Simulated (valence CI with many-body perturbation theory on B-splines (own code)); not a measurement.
Energy levels of Mc CIII

Level of theory: relativistic CI+MBPT: three valence electrons over a frozen Dirac-Fock core [Ne], radial functions for each j: 9 s, 9 p, 8 d, 6 f, 3 g, 1 h, with the one-electron correlation potential Σ1 (screened to all orders), the two-electron term Σ2, the three-electron term Σ3, Breit, model QED; selected single and double excitations, second order for the rest, scaled by the run's own slope (own B-spline code, finite nucleus).

The last digits are not significant, and no measured levels were compared; by estimate large intervals hold to a few tenths of a per cent, small ones and those within an open d or f shell to about a per cent. The start configuration was taken from a lighter ion of the sequence.

Levels 1 to 39 of 39, with energies above the lowest level, (3s^2 3p1/2) J=1/2. "Leading %" is the weight of the configuration and term that name the level; weights of strongly mixed levels are sums over their largest components and can fall short, so below about 35 % the name and the second component can differ from the true leading terms, or belong to a minority configuration. In the jj column 3d3/2^4 stands for four electrons in 3d with j = 3/2. Lifetimes count E1, E2, E3, M1 and M2 decay at the calculated energies, and are blank where another channel may lead or the interval is too uncertain; long ones can be off by a factor of two.

| No. | Configuration | Term | J | E (Ry) | Leading % | Second component | g | Lifetime | Leading jj |
| --- | --- | --- | --- | --- | --- | --- | --- | --- | --- |
| 1 | 3s2.3p | 2P° | 1/2 | 0.00 | 100 |  | 0.608 |  | 3s^2 3p1/2 (100 %) |
| 2 | 3s.3p2 | 4P | 1/2 | 24.25 | 46 | 33 % 3s.3p2 2S | 1.969 | 10.4 ps | 3s 3p1/2^2 (100 %) |
| 3 | 3s2.3p | 2P° | 3/2 | 259.78 | 99 |  | 1.297 | 2.70 ps | 3s^2 3p3/2 (99 %) |
| 4 | 3s.3p2 | 4P | 3/2 | 279.52 | 85 | 12 % 3s.3p2 2D | 1.563 | 399 fs | 3s 3p1/2 3p3/2 (98 %) |
| 5 | 3s.3p2 | 2D | 5/2 | 281.95 | 66 | 34 % 3s.3p2 4P | 1.292 | 13.2 ps | 3s 3p1/2 3p3/2 (100 %) |
| 6 | 3s.3p2 | 2D | 3/2 | 283.99 | 37 | 30 % 3s.3p2 2P | 0.967 | 21.4 fs | 3s 3p1/2 3p3/2 (72 %) |
| 7 | 3s.3p2 | 2P | 1/2 | 285.88 | 67 | 33 % 3s.3p2 4P | 1.299 | 3.63 fs | 3s 3p1/2 3p3/2 (100 %) |
| 8 | 3s2.3d | 2D | 3/2 | 290.80 | 70 | 18 % 3s.3p2 2D | 0.820 | 2.57 fs | 3s^2 3d3/2 (70 %) |
| 9 | 3s.3p.3d | 4F° | 3/2 | 306.21 | 64 | 13 % 3s.3p.3d 2D° | 0.604 | 836 fs | 3s 3p1/2 3d3/2 (90 %) |
| 10 | 3p3 | 2P° | 3/2 | 308.83 | 32 | 18 % 3p3 2D° | 1.138 | 36.8 fs | 3p1/2^2 3p3/2 (65 %) |
| 11 | 3s.3p.3d | 2F° | 5/2 | 308.98 | 39 | 36 % 3s.3p.3d 4F° | 0.974 | 7.30 ps | 3s 3p1/2 3d3/2 (100 %) |
| 12 | 3s.3p.3d | 4D° | 1/2 | 313.12 | 51 | 43 % 3s.3p.3d 2P° | 0.413 | 4.62 fs | 3s 3p1/2 3d3/2 (100 %) |
| 13 | 3s.3p.3d | 2P° | 3/2 | 314.93 | 23 | 21 % 3s.3p.3d 4D° | 1.225 | 2.55 fs | 3s 3p1/2 3d3/2 (76 %) |
| 14 | 3s2.3d | 2D | 5/2 | 334.38 | 99 |  | 1.166 | 256 fs | 3s^2 3d5/2 (99 %) |
| 15 | 3p2.3d | 2D | 3/2 | 335.65 | 44 | 31 % 3p2.3d 4F | 0.761 | 1.83 ps | 3p1/2^2 3d3/2 (99 %) |
| 16 | 3s.3p.3d | 4P° | 5/2 | 354.54 | 38 | 32 % 3s.3p.3d 4D° | 1.332 | 261 fs | 3s 3p1/2 3d5/2 (100 %) |
| 17 | 3s.3p.3d | 2F° | 7/2 | 356.65 | 42 | 35 % 3s.3p.3d 4F° | 1.200 | 289 fs | 3s 3p1/2 3d5/2 (100 %) |
| 18 | 3s.3p.3d | 2F° | 5/2 | 358.12 | 49 | 25 % 3s.3p.3d 2D° | 1.010 | 260 fs | 3s 3p1/2 3d5/2 (100 %) |
| 19 | 3s.3p.3d | 2P° | 3/2 | 358.40 | 40 | 30 % 3s.3p.3d 2D° | 1.112 | 144 fs | 3s 3p1/2 3d5/2 (99 %) |
| 20 | 3p2.3d | 2D | 5/2 | 383.49 | 38 | 18 % 3p2.3d 4D | 1.167 | 260 fs | 3p1/2^2 3d5/2 (99 %) |
| 21 | 3s.3p2 | 4P | 5/2 | 540.83 | 66 | 34 % 3s.3p2 2D | 1.423 | 14.8 fs | 3s 3p3/2^2 (100 %) |
| 22 | 3s.3p2 | 2S | 1/2 | 545.78 | 67 | 21 % 3s.3p2 4P | 1.935 | 4.92 fs | 3s 3p3/2^2 (100 %) |
| 23 | 3s.3p2 | 2P | 3/2 | 546.64 | 56 | 33 % 3s.3p2 2D | 1.168 | 2.43 fs | 3s 3p3/2^2 (100 %) |
| 24 | 3p3 | 2D° | 5/2 | 565.89 | 52 | 19 % 3s.3p.3d 4D° | 1.179 | 10.7 fs | 3p1/2 3p3/2^2 (52 %) |
| 25 | 3p3 | 4S° | 3/2 | 567.16 | 43 | 35 % 3p3 2D° | 1.413 | 4.16 fs | 3p1/2 3p3/2^2 (78 %) |
| 26 | 3s.3p.3d | 4P° | 1/2 | 569.05 | 56 | 31 % 3p3 2P° | 1.720 | 5.11 fs | 3s 3p3/2 3d3/2 (69 %) |
| 27 | 3s.3p.3d | 4D° | 3/2 | 569.32 | 40 | 23 % 3s.3p.3d 4P° | 1.210 | 3.42 fs | 3s 3p3/2 3d3/2 (86 %) |
| 28 | 3p3 | 2P° | 1/2 | 569.75 | 45 | 24 % 3s.3p.3d 4P° | 0.985 | 4.98 fs | 3s 3p3/2 3d3/2 (55 %) |
| 29 | 3s.3p.3d | 2F° | 7/2 | 570.09 | 49 | 42 % 3s.3p.3d 4F° | 1.169 | 6.28 fs | 3s 3p3/2 3d3/2 (100 %) |
| 30 | 3p3 | 2D° | 5/2 | 570.50 | 30 | 25 % 3s.3p.3d 4F° | 1.108 | 3.09 fs | 3s 3p3/2 3d3/2 (70 %) |
| 31 | 3s.3p.3d | 2D° | 3/2 | 574.27 | 54 | 16 % 3s.3p.3d 4P° | 0.996 | 2.13 fs | 3s 3p3/2 3d3/2 (92 %) |
| 32 | 3s.3p.3d | 2F° | 5/2 | 575.45 | 50 | 18 % 3p3 2D° | 0.987 | 1.76 fs | 3s 3p3/2 3d3/2 (82 %) |
| 33 | 3s.3p.3d | 2P° | 1/2 | 576.70 | 51 | 24 % 3p3 2P° | 0.602 | 1.66 fs | 3s 3p3/2 3d3/2 (76 %) |
| 34 | 3p2.3d | 2F | 5/2 | 591.31 | 44 | 34 % 3p2.3d 4F | 0.935 | 9.67 fs | 3p1/2 3p3/2 3d3/2 (89 %) |
| 35 | 3p2.3d | 4F | 3/2 | 592.52 | 41 | 25 % 3p2.3d 4D | 0.848 | 5.82 fs | 3p1/2 3p3/2 3d3/2 (97 %) |
| 36 | 3p2.3d | 4D | 1/2 | 593.01 | 80 | 16 % 3p2.3d 2P | 0.153 | 4.81 fs | 3p1/2 3p3/2 3d3/2 (100 %) |
| 37 | 3p2.3d | 2G | 7/2 | 593.54 | 58 | 25 % 3p2.3d 2F | 0.975 | 5.19 fs | 3p1/2 3p3/2 3d3/2 (100 %) |
| 38 | 3s.3d2 | 4F | 3/2 | 596.56 | 29 | 19 % 3p2.3d 2D | 0.883 | 3.25 fs | 3p1/2 3p3/2 3d3/2 (55 %) |
| 39 | 3p2.3d | 2D | 5/2 | 596.79 | 26 | 23 % 3p2.3d 4F | 1.075 | 3.66 fs | 3p1/2 3p3/2 3d3/2 (77 %) |

The ionisation energy to 3s2 1S_0 of the next ion comes out as 21144 eV. All 39 levels together are meant to be complete up to 597.24 Ry.

Timing: the calculation behind this took 18 s on one thread of Arm Neoverse V1. The host was shared, so the time is rough.
